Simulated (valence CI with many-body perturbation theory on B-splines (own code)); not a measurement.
E1 line list for At LXXII

Method: relativistic CI+MBPT: four valence electrons over a frozen Dirac-Fock core [Ne], radial functions for each j: 11 s, 11 p, 10 d, 8 f, 5 g, 2 h, with the one-electron correlation potential Σ1, the two-electron term Σ2, the three-electron term Σ3, Breit, model QED; selected CI, second order for the rest, scaled by the run's own slope (own B-spline code, finite nucleus).

No measured spectrum was set against this ion. As an estimate, large intervals hold to a few tenths of a per cent, small ones and those within an open d or f shell to about a per cent. Among the levels kept, up to 580 cm⁻¹ of a level comes from second order outside the variational space, and about a tenth of that is noise between levels of different J, which matters for small intervals.

Lines 201 to 250 of 549 in falling wavelength, among levels below 215.88 Ry, chosen from the strongest by gf and those to the six lowest levels. Wavelengths and rates use the calculated energies. Electric multipoles are in the length gauge with retardation, E1 and E2 with the static RPA response of the core. Weak lines are less certain than strong ones. Lines between different terms over intervals too small for the method are left out, as are lines whose strength nearly cancels. Where a level lies close to another of its J and parity, the split of strength between their lines is uncertain. The highest levels of a list are the least certain.

Levels are named by their leading jj configuration (3d3/2^4 stands for four electrons in 3d with j = 3/2), which in mixed levels can hold well under half, so a name can repeat and another be missing. Letters in brackets count levels of one name in rising energy.

```tsv
λ vac (Å)	Upper	Lower	A (s⁻¹)	log gf	Branch %
27.22	(3p1/2^2 3d5/2^2) J=2	(3p1/2^2 3p3/2 3d5/2) J=2	3.99e+11	-0.65	33.6
27.21	(3s^2 3d5/2^2) J=2	(3s^2 3p3/2 3d5/2) J=2	8.70e+11	-0.32	63.4
27.18	(3s 3p1/2 3p3/2 3d5/2) J=3 [b]	(3s 3p1/2 3p3/2^2) J=2 [a]	1.44e+11	-0.95	9.9
27.18	(3s^2 3d5/2^2) J=4	(3s^2 3p3/2 3d5/2) J=4	3.35e+11	-0.48	28.0
27.12	(3s 3p3/2^2 3d5/2) J=3 [c]	(3s 3p3/2^3) J=2	9.73e+11	-0.12	8.3
27.11	(3s 3p1/2^2 3d5/2) J=2	(3s 3p1/2^2 3p3/2) J=2	9.07e+10	-1.30	16.3
27.06	(3s 3p3/2^2 3d5/2) J=2 [b]	(3s 3p3/2^3) J=2	2.84e+11	-0.81	3.7
26.90	(3s 3p1/2 3d5/2^2) J=1 [a]	(3s 3p1/2 3p3/2 3d5/2) J=1 [a]	3.56e+11	-0.94	20.3
26.86	(3s 3p1/2 3d5/2^2) J=3 [a]	(3s 3p1/2 3p3/2 3d5/2) J=3 [a]	1.38e+11	-0.98	11.8
26.78	(3s 3p1/2 3d5/2^2) J=4 [a]	(3s 3p1/2 3p3/2 3d5/2) J=4 [a]	3.26e+11	-0.50	25.4
26.73	(3s 3p1/2 3d3/2 3d5/2) J=3 [b]	(3s 3p1/2 3p3/2 3d3/2) J=3 [a]	1.09e+11	-1.09	9.1
26.61	(3s^2 3p3/2^2) J=2	(3s 3p1/2^2 3p3/2) J=1	5.68e+09	-2.52	51.4
26.18	(3s 3p1/2 3p3/2 3d5/2) J=3 [c]	(3s 3p1/2 3p3/2^2) J=2 [a]	1.78e+11	-0.89	3.0
25.30	(3s^2 3p3/2^2) J=0	(3s 3p1/2^2 3p3/2) J=1	3.66e+09	-3.45	49.6
24.97	(3s^2 3p3/2^2) J=2	(3s 3p1/2^2 3p3/2) J=2	1.15e+09	-3.27	10.4
14.48	(3s 3p3/2^2 3d5/2) J=4 [a]	(3s^2 3p3/2 3d5/2) J=3	1.06e+12	-0.52	40.2
14.24	(3s 3p3/2^2 3d5/2) J=0	(3s^2 3p3/2 3d5/2) J=1	2.39e+12	-1.14	68.9
14.18	(3s 3p1/2 3p3/2 3d3/2) J=2 [a]	(3s^2 3p1/2 3d3/2) J=2	8.64e+10	-1.89	13.1
14.11	(3s 3p3/2^2 3d3/2) J=1 [a]	(3s^2 3p3/2 3d3/2) J=0	9.13e+11	-1.09	7.1
14.10	(3s 3p1/2 3p3/2^2) J=2 [a]	(3s^2 3p1/2 3p3/2) J=2	3.94e+10	-2.23	2.3
14.09	(3s 3p3/2^2 3d3/2) J=3 [a]	(3s^2 3p3/2 3d3/2) J=2	1.57e+12	-0.49	19.8
14.06	(3s 3p1/2 3p3/2 3d5/2) J=2 [a]	(3s^2 3p1/2 3d5/2) J=2	8.19e+11	-0.92	57.7
14.03	(3s 3p3/2^2 3d3/2) J=2 [a]	(3s^2 3p3/2 3d3/2) J=1	1.31e+12	-0.71	10.6
14.02	(3s 3p1/2 3p3/2 3d3/2) J=1 [a]	(3s^2 3p1/2 3d3/2) J=2	7.26e+10	-2.19	33.5
13.94	(3s 3p3/2^2 3d5/2) J=5	(3s^2 3p3/2 3d5/2) J=4	2.02e+12	-0.19	99.7
13.93	(3s 3p1/2 3p3/2^2) J=2 [a]	(3s^2 3p1/2 3p3/2) J=1	1.66e+12	-0.62	97.4
13.92	(3p1/2 3p3/2^2 3d3/2) J=2 [b]	(3s 3p1/2 3p3/2 3d3/2) J=1 [d]	8.96e+11	-0.89	6.8
13.91	(3s 3p1/2 3p3/2 3d3/2) J=3 [a]	(3s^2 3p1/2 3d3/2) J=2	7.13e+10	-1.84	29.9
13.89	(3p1/2 3p3/2^2 3d3/2) J=1 [a]	(3s 3p1/2 3p3/2 3d3/2) J=1 [c]	2.10e+12	-0.74	18.5
13.88	(3s 3p1/2 3p3/2 3d3/2) J=2 [a]	(3s 3p1/2^2 3p3/2) J=1	4.51e+11	-1.19	68.5
13.88	(3s 3p3/2^2 3d5/2) J=4 [a]	(3s^2 3p3/2 3d5/2) J=4	1.48e+12	-0.41	55.9
13.86	(3s 3p3/2 3d3/2^2) J=1 [a]	(3s 3p1/2 3p3/2 3d3/2) J=1 [d]	7.59e+11	-1.18	6.0
13.82	(3s 3p3/2^2 3d3/2) J=4	(3s^2 3p3/2 3d3/2) J=3	3.52e+12	-0.04	44.7
13.80	(3p1/2 3p3/2^2 3d3/2) J=2 [c]	(3s 3p1/2 3p3/2 3d3/2) J=1 [d]	1.34e+12	-0.72	12.6
13.79	(3p1/2 3p3/2^2 3d3/2) J=1 [a]	(3s 3p1/2 3p3/2 3d3/2) J=1 [b]	1.17e+12	-1.00	10.2
13.79	(3p1/2 3p3/2^2 3d3/2) J=0	(3s 3p1/2 3p3/2 3d3/2) J=1 [c]	6.18e+12	-0.75	56.1
13.78	(3s 3p1/2 3p3/2 3d3/2) J=0 [a]	(3s 3p1/2^2 3p3/2) J=1	1.37e+11	-2.41	94.5
13.76	(3p1/2 3p3/2^2 3d3/2) J=3 [b]	(3s 3p1/2 3p3/2 3d3/2) J=2 [d]	4.93e+12	-0.01	40.8
13.75	(3s 3p3/2^2 3d5/2) J=2 [a]	(3s^2 3p3/2 3d5/2) J=1	6.69e+11	-1.02	15.3
13.74	(3p1/2^2 3p3/2^2) J=2	(3s^2 3p1/2 3d3/2) J=2	1.65e+11	-1.63	4.5
13.73	(3s 3p1/2 3p3/2^2) J=3	(3s^2 3p1/2 3p3/2) J=2	1.19e+12	-0.63	98.0
13.72	(3s 3p1/2 3p3/2 3d5/2) J=3 [b]	(3s^2 3p1/2 3d5/2) J=3	8.60e+11	-0.77	59.1
13.72	(3p1/2 3p3/2^2 3d3/2) J=3 [a]	(3s 3p1/2 3p3/2 3d3/2) J=2 [c]	4.95e+11	-1.01	4.3
13.71	(3p1/2 3p3/2^2 3d3/2) J=3 [a]	(3s 3p1/2 3p3/2 3d3/2) J=3 [c]	7.64e+11	-0.82	6.6
13.66	(3p1/2 3p3/2^2 3d3/2) J=2 [a]	(3s 3p1/2 3p3/2 3d3/2) J=2 [b]	2.44e+12	-0.47	26.1
13.66	(3p1/2 3p3/2^2 3d3/2) J=4	(3s 3p1/2 3p3/2 3d3/2) J=3 [c]	3.39e+12	-0.07	33.9
13.65	(3s 3p1/2 3p3/2 3d5/2) J=4 [b]	(3s^2 3p1/2 3d5/2) J=3	4.49e+11	-0.95	52.3
13.62	(3p1/2^2 3p3/2 3d5/2) J=2	(3s 3p1/2^2 3d5/2) J=2	1.28e+12	-0.75	64.2
13.62	(3p1/2 3p3/2^3) J=1	(3s 3p1/2 3p3/2^2) J=1 [b]	5.43e+12	-0.34	44.7
13.60	(3p1/2^2 3p3/2 3d3/2) J=2	(3s 3p1/2^2 3d3/2) J=2	4.75e+11	-1.18	67.8
```

Task: How does gf follow from A for the line at 24.97 Å?

Result: gf = 1.4992 × (2J+1)_upper × A / σ², with σ = 4004218 cm⁻¹ and 2J+1 = 5: gf = 0.000539.

Cost: the run behind this took 2.3 min of wall time on one thread of Intel Xeon Platinum 8259CL (Skylake/Cascade Lake). The host was shared with other jobs, which can slow a run.
